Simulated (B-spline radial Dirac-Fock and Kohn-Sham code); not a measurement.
Method: independent-particle radiative and Coulomb Auger rates from relativistic LDA hole-state orbitals, with Dirac-Fock energies. Computed with a radial atomic solver. Free neutral atoms.

**Question.** Order these holes by fluorescence yield, smallest first.
A. Al K (1s)
B. Cd L3 (2p3/2)
C. Be K (1s)
D. Mc M5 (3d5/2)
E. Ac K (1s)

**Answer.** C (1.25e-14), A (0.0390), B (0.0615), D (0.100), E (0.976).
